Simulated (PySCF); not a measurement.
How the method changes the constants of NaAt

State: ¹Σ⁺ (singlet), closed shell. Set-up: basis Na def2-SVPD, At def2-SVPD with ECP60; scalar-relativistic core potentials; PySCF 2.14. De refers to Na + At in their high-spin ground configurations, without counterpoise correction. A positive dipole means Na(−)At(+).

| Level | Re (Å) | ωe (cm⁻¹) | De (eV) | μ (D) |
| --- | --- | --- | --- | --- |
| RHF | 2.854 | 227 | 2.24 | -9.87 |
| RHF-MP2 | 2.866 | 224 | 3.03 | n/a |
| RHF-SCS-MP2 | 2.867 | 224 | 2.95 | n/a |
| RHF-CCSD | 2.866 | 224 | 2.95 | n/a |
| RHF-CCSD(T) | 2.868 | 223 | 2.98 | n/a |
| PBE | 2.828 | 226 | 3.01 | -8.54 |
| BLYP | 2.842 | 222 | 2.90 | -8.45 |
| r²SCAN | 2.825 | 230 | 3.13 | -9.14 |
| B3LYP | 2.823 | 229 | 2.96 | -8.80 |
| PBE0 | 2.814 | 231 | 3.02 | -8.95 |
| r²SCAN0 | 2.815 | 233 | 3.11 | -9.29 |
| ωB97X | 2.832 | 227 | 3.19 | -9.53 |

The bond length runs from 2.814 Å (PBE0) to 2.868 Å (RHF-CCSD(T)). De spans 2.24 eV (RHF, mean field) to 3.19 eV (ωB97X, range-separated hybrid). Correlation at CCSD(T) changes the Hartree–Fock bond energy by +0.74 eV; the triples alone change it by +0.03 eV.

Correlated steps freeze 5 core orbitals. Correlated levels converge slowly with the basis: in double zeta they bind strong bonds too weakly, by up to about 1 eV, and carry superposition errors of some tenths. These are scalar-relativistic numbers at best; spin–orbit coupling would shift them, the dissociation energy most. Where the molecule has an RHF reference, its open-shell atoms are computed with UHF.
